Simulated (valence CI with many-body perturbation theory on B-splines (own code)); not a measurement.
Values are calculated unless marked as measured or tabulated.
# Level structure of Db LXXXIII

Method: relativistic CI+MBPT: five valence electrons over a frozen Dirac-Fock core [Ar], radial functions for each j: 7 s, 7 p, 8 d, 6 f, 4 g, 1 h, with the one-electron correlation potential Σ1 (screened to all orders), the two-electron term Σ2, the three-electron term Σ3, Breit, model QED; selected single and double excitations, second order for the rest, scaled by the run's own slope (own B-spline code, finite nucleus).

No measured spectrum was set against this ion. As an estimate, large intervals hold to a few tenths of a per cent, small ones and those within an open d or f shell to about a per cent. The list stops below the first excitations out of the core. Only levels of the ground parity were solved; by the run's estimate the other parity begins above the list, which can be wrong where configurations are misplaced.

Levels 1 to 9 of 9, with energies above the lowest level, (3d3/2^4 3d5/2) J=5/2. "Leading %" is the weight of the configuration and term that name the level; weights of strongly mixed levels are sums over their largest components and can fall short, so below about 35 % the name and the second component can differ from the true leading terms, or belong to a minority configuration. In the jj column 3d3/2^4 stands for four electrons in 3d with j = 3/2.

```tsv
No.	Configuration	Term	J	E (eV)	Leading %	Leading jj	g
1	3d5	2D	5/2	0.00	29	3d3/2^4 3d5/2 (100 %)	1.195
2	3d5	6S	5/2	349.58	27	3d3/2^3 3d5/2^2 (100 %)	1.289
3	3d5	2H	11/2	363.75	48	3d3/2^3 3d5/2^2 (100 %)	1.070
4	3d5	4G	7/2	364.84	28	3d3/2^3 3d5/2^2 (100 %)	1.148
5	3d5	4D	3/2	370.15	36	3d3/2^3 3d5/2^2 (100 %)	1.078
6	3d5	2G	9/2	375.35	39	3d3/2^3 3d5/2^2 (100 %)	1.108
7	3d5	2D	5/2	383.38	44	3d3/2^3 3d5/2^2 (100 %)	1.104
8	3d5	2F	7/2	389.33	38	3d3/2^3 3d5/2^2 (100 %)	1.041
9	3d5	2S	1/2	394.21	38	3d3/2^3 3d5/2^2 (99 %)	1.653
```

The ionisation energy to 3d4 3P_0 of the next ion comes out as 11443 eV (NIST: 11440 ± 170 eV (theoretical)). All 9 levels together are meant to be complete up to 404.57 eV.

Cost: the calculation behind this needed 51 s of wall time on one thread of Arm Neoverse N1. The host was shared with other jobs.
